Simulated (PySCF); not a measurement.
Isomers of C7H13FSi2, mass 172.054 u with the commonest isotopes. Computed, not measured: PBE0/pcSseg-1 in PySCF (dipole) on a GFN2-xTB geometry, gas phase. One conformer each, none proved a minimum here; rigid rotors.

Question: Order these by rotational constant B, smallest first.
A. `[F:1][SiH2:2][C:3]#[C:4][C@H:5]([SiH3:6])[CH:7]1[CH2:8][CH2:9][CH2:10]1` with C4–C5–C7–C8 -170°, C5–C7–C8–C9 130°, C7–C8–C9–C10 -10°, C8–C9–C10–C7 10°, C5–C7–C10–C9 -130°
B. `[CH2:1]=[C:2]([CH3:3])[C@@H:4]1[SiH2:5][CH:6]=[CH:7][SiH2:8][C@H:9]1[F:10]` with C1–C2–C4–Si5 -98°, C2–C4–Si5–C6 -174°, C4–Si5–C6–C7 15°, C6–C7–Si8–C9 13°, C7–Si8–C9–F10 -169°
C. `[CH3:1][C:2]#[C:3][C@@H:4]([SiH3:5])[SiH2:6]/[CH:7]=[CH:8]/[CH2:9][F:10]` with C3–C4–Si6–C7 -176°, C4–Si6–C7–C8 -107°, C7–C8–C9–F10 -138°
D. `[CH3:1][C:2]1=[C:3]([F:4])[SiH2:5][Si@@H:6]1[CH:7]1[CH2:8][CH2:9][CH2:10]1` with Si5–Si6–C7–C8 93°, C2–C3–Si5–Si6 0°, C3–Si5–Si6–C7 110°, Si6–C7–C8–C9 131°, C7–C8–C9–C10 -11°

Answer: C (327.7 MHz), A (432.0 MHz), D (551.2 MHz), B (800.0 MHz).

Question: Order these by rotational constant A, smallest first.
A. `[F:1][SiH2:2][C:3]#[C:4][C@H:5]([SiH3:6])[CH:7]1[CH2:8][CH2:9][CH2:10]1` with C4–C5–C7–C8 -170°, C5–C7–C8–C9 130°, C7–C8–C9–C10 -10°, C8–C9–C10–C7 10°, C5–C7–C10–C9 -130°
B. `[CH3:1][C:2]#[C:3][C@@H:4]([SiH3:5])[SiH2:6]/[CH:7]=[CH:8]/[CH2:9][F:10]` with C3–C4–Si6–C7 -176°, C4–Si6–C7–C8 -107°, C7–C8–C9–F10 -138°
C. `[CH3:1][C:2]1=[C:3]([F:4])[SiH2:5][Si@@H:6]1[CH:7]1[CH2:8][CH2:9][CH2:10]1` with Si5–Si6–C7–C8 93°, C2–C3–Si5–Si6 0°, C3–Si5–Si6–C7 110°, Si6–C7–C8–C9 131°, C7–C8–C9–C10 -11°

Answer: A (1358 MHz), C (1800 MHz), B (1882 MHz).

Question: Order these by dipole moment, largest first.
A. `[CH3:1][C:2]1=[C:3]([F:4])[SiH2:5][Si@@H:6]1[CH:7]1[CH2:8][CH2:9][CH2:10]1` with Si5–Si6–C7–C8 93°, C2–C3–Si5–Si6 0°, C3–Si5–Si6–C7 110°, Si6–C7–C8–C9 131°, C7–C8–C9–C10 -11°
B. `[CH3:1][C:2]#[C:3][C@@H:4]([SiH3:5])[SiH2:6]/[CH:7]=[CH:8]/[CH2:9][F:10]` with C3–C4–Si6–C7 -176°, C4–Si6–C7–C8 -107°, C7–C8–C9–F10 -138°
C. `[CH2:1]=[C:2]([CH3:3])[C@@H:4]1[SiH2:5][CH:6]=[CH:7][SiH2:8][C@H:9]1[F:10]` with C1–C2–C4–Si5 -98°, C2–C4–Si5–C6 -174°, C4–Si5–C6–C7 15°, C6–C7–Si8–C9 13°, C7–Si8–C9–F10 -169°
D. `[F:1][SiH2:2][C:3]#[C:4][C@H:5]([SiH3:6])[CH:7]1[CH2:8][CH2:9][CH2:10]1` with C4–C5–C7–C8 -170°, C5–C7–C8–C9 130°, C7–C8–C9–C10 -10°, C8–C9–C10–C7 10°, C5–C7–C10–C9 -130°

Answer: D (2.76 D), A (2.42 D), C (1.98 D), B (1.50 D).

```json
{"SMILES": "F[SiH2]C#C[C@H]([SiH3])C1CCC1", "point group": "C1", "Ia (u·Å²)": "372.20", "Ib (u·Å²)": "1169.95", "Ic (u·Å²)": "1437.00", "κ": "-0.84", "μa (D)": "2.36", "μb (D)": "0.36", "μc (D)": "1.39"}
{"SMILES": "C=C(C)[C@@H]1[SiH2]C=C[SiH2][C@H]1F", "point group": "C1", "Ia (u·Å²)": "369.21", "Ib (u·Å²)": "631.73", "Ic (u·Å²)": "875.69", "κ": "-0.44", "μa (D)": "1.11", "μb (D)": "1.55", "μc (D)": "0.52"}
{"SMILES": "CC#C[C@@H]([SiH3])[SiH2]/C=C/CF", "point group": "C1", "Ia (u·Å²)": "268.49", "Ib (u·Å²)": "1542.39", "Ic (u·Å²)": "1687.73", "κ": "-0.96", "μa (D)": "0.85", "μb (D)": "0.20", "μc (D)": "1.22"}
{"SMILES": "CC1=C(F)[SiH2][Si@@H]1C1CCC1", "point group": "C1", "Ia (u·Å²)": "280.69", "Ib (u·Å²)": "916.80", "Ic (u·Å²)": "1123.66", "κ": "-0.85", "μa (D)": "2.42", "μb (D)": "0.06", "μc (D)": "0.05"}
```

Time and hardware: 4 timed runs behind this (PBE0/pcSseg-1 NMR shielding; inputs of 23 atoms) took 66 s to 2.4 min of wall time each, on one thread of Arm Neoverse N1 or Arm Neoverse V2. The hosts were shared with other jobs.
